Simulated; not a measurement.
Start from `C/C(C=O)=C\Cl` and change one atom or group to get `B/C(C)=C/Cl`.

PBE0-D4/def2-TZVP geometries, multiplicity 1. Each molecule was computed in one conformer, which needn't be the lowest.

```json
{"property": "LUMO energy (PBE0/def2-TZVPP) / eV", "`C/C(C=O)=C\\Cl`": "-1.87"}
{"property": "HOMO–LUMO gap (PBE/def2-TZVPP) / eV", "`C/C(C=O)=C\\Cl`": "3.20"}
{"property": "LUMO energy (ωB97M-V/def2-TZVPP) / eV", "`C/C(C=O)=C\\Cl`": "0.30"}
{"property": "HOMO–LUMO gap (ωB97M-V/def2-TZVPP) / eV", "`C/C(C=O)=C\\Cl`": "10.19"}
{"property": "size of the dipole moment (ωB97M-V/def2-TZVPP) / D", "`C/C(C=O)=C\\Cl`": "2.00"}
{"property": "HOMO–LUMO gap (B3LYP/def2-TZVPP) / eV", "`C/C(C=O)=C\\Cl`": "5.36"}
```

**Question.** Give the same properties after the change, and the shifts. (An estimate is asked.)

**Answer.** The calculation gave: 
```json
{"property": "LUMO energy (PBE0/def2-TZVPP) / eV", "`B/C(C)=C/Cl`": "-2.14", "shift": "-0.27"}
{"property": "HOMO–LUMO gap (PBE/def2-TZVPP) / eV", "`B/C(C)=C/Cl`": "3.65", "shift": "0.45"}
{"property": "LUMO energy (ωB97M-V/def2-TZVPP) / eV", "`B/C(C)=C/Cl`": "-0.15", "shift": "-0.45"}
{"property": "HOMO–LUMO gap (ωB97M-V/def2-TZVPP) / eV", "`B/C(C)=C/Cl`": "9.70", "shift": "-0.49"}
{"property": "size of the dipole moment (ωB97M-V/def2-TZVPP) / D", "`B/C(C)=C/Cl`": "0.24", "shift": "-1.76"}
{"property": "HOMO–LUMO gap (B3LYP/def2-TZVPP) / eV", "`B/C(C)=C/Cl`": "5.20", "shift": "-0.16"}
```

With PBE0 the HOMO falls by 0.05 eV and the LUMO falls by 0.27 eV, so the gap narrows by about 0.22 eV. PBE moves the HOMO by -0.69 eV and ωB97M-V by 0.04 eV. Dipoles are sizes alone; their direction can turn.

B3LYP here is the variant with VWN-RPA as its local correlation; programs differ in this.

Positive LUMOs are unbound, so they and the gaps depend on the basis.

Wall times of runs on species here (11 atoms): PBE0-D4/def2-TZVPP single point (2 runs), 1.9 to 3.7 s each; wB97M-V/def2-TZVPP single point (2 runs), 6 to 13 s each; PBE0-D4/def2-TZVP relaxation (2 runs), 17 to 67 s each. They ran on 4 threads of Arm Neoverse V1 or Intel Xeon 6975P-C. The hosts were shared, and the program was a development build.
